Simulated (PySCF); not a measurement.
Dipole moment and polarisability of Hf(C5H4B(OH)2)Cl3

Compound: Hf(C5H4B(OH)2)Cl3, C₅H₆BCl₃HfO₂ (singlet state).
Structure used (PBE0-D3(BJ)/def2-SVP), in Å, numbered top down from 1:
```
atom  x, y, z in Å
Hf1    0.3309    0.9930   -1.3476
C2    -0.1543   -0.3828    0.6400
B3     0.0615   -1.9197    0.4433
O4     1.3403   -2.3787    0.5171
O5    -1.0453   -2.6750    0.2189
C6    -1.3547    0.3355    0.3588
C7    -1.1241    1.7105    0.5739
C8     0.2243    1.8650    0.9909
C9     0.8144    0.5805    1.0410
H10    1.4564   -3.3201    0.3610
H11   -0.8870   -3.6016    0.0187
H12   -2.2813   -0.1170    0.0043
H13   -1.8416    2.5152    0.4200
H14    0.7195    2.8108    1.2126
H15    1.8480    0.3598    1.3044
Cl16   2.6488    1.3563   -1.5889
Cl17  -0.6977    2.8134   -2.4409
Cl18  -0.1144   -0.9281   -2.6498
```

Level: B3LYP/def2-SVPD (PySCF), static field, nuclei fixed, core orbitals frozen in the response. The polarisability tensor in these axes (au):

```
x   146.18  -1.02   0.11
y    -1.02 166.89  -3.99
z     0.11  -3.99 141.74
```

Problem. Diagonalise the tensor; give its mean and Δα, where Δα² is half the sum of the squared differences of the eigenvalues.

Solution. Principal values 141.12, 146.13 and 167.56 au; mean 151.60 au = 22.47 Å³ = 25.00 × 10⁻⁴⁰ C²·m²/J; Δα = 24.32 au (16 % of the mean).

Problem. What is the dipole moment, and where does it point?

Solution. (-0.92, -2.88, 3.48) D, 4.61 D in size, pointing from the negative to the positive side. Measured along this direction, the outermost atoms are Cl17 at the negative end and H11 at the positive end.

Problem. Orientational against electronic polarisability at 273 K (dilute gas, rigid molecules)?

Solution. In Gaussian units μ²/3kT = 188.04 Å³ against 22.47 Å³, a ratio of 8.37; the Debye molar polarisation (4π/3)N_A(α + μ²/3kT) is 531.0 cm³/mol, leaving out the vibrational part.

Problem. Estimate the molar refractivity from the static electronic polarisability.

Solution. Lorentz–Lorenz: R = (4π/3)N_A α = 2.5225 cm³/(mol·Å³) × 22.47 Å³ = 56.7 cm³/mol, in the limit of long wavelengths.

Problem. Find the Langevin capture rate constant for NH4+ (18.034 u) meeting this molecule (393.899 u), k = 2.342 × 10⁻⁹ cm³/s × √(α in Å³ / reduced mass in u).

Solution. The reduced mass is 17.24 u, so k = 2.67 × 10⁻⁹ cm³/s. The formula leaves out the permanent dipole, which adds to the capture rate.

Geometry: PBE0-D3(BJ)/def2-SVP; no solvent, vibrations or thermal averaging. Atoms past krypton carry effective core potentials; spin–orbit coupling is left out.

The run behind these numbers computed excited states as well. Hardware: Arm Neoverse V1, one thread, shared host with 32 logical CPUs at a one-minute load of 27. Cost: 3.5 min (grids of density and orbitals included), 1.6 GiB resident at most.
